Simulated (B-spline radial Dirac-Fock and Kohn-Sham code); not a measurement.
ΔSCF core binding energies without Breit or QED terms, calculated with a B-spline atomic structure program.

A sound run for atomic uranium, 1s2 2s2 2p6 3s2 3p6 3d10 4s2 4p6 4d10 4f14 5s2 5p6 5d10 5f3 6s2 6p6 6d1 7s2: The ground state converged in 12 iterations, with total energy -28052.19726 Ha, virial ratio 1.81829 and highest orbital energy -4.99 eV. ΔSCF binding energies: K (1s) 116333.8 eV, L3 (2p3/2) 17230.7 eV, M5 (3d5/2) 3565.2 eV.

A second run, with one unsound setting: The ground state had not converged after 2 iterations, with total energy -28050.26008 Ha, virial ratio 1.81814 and highest orbital energy 17.94 eV. ΔSCF binding energies: K (1s) 116396.8 eV, L3 (2p3/2) 17287.8 eV, M5 (3d5/2) 3612.2 eV (not all states converged, so these are not final).

```
iter   energy (Ha)        error
   1   -28046.20021775  3.65e+00
   2   -28050.26008494  2.77e-01
```

**Question.** Which fault fits the second run best?
A. mesh too coarse
B. functional not served
C. too few iterations
D. too few quadrature points

**Answer.** C. The input had maxit = 2: maxit ends the run before self-consistency.
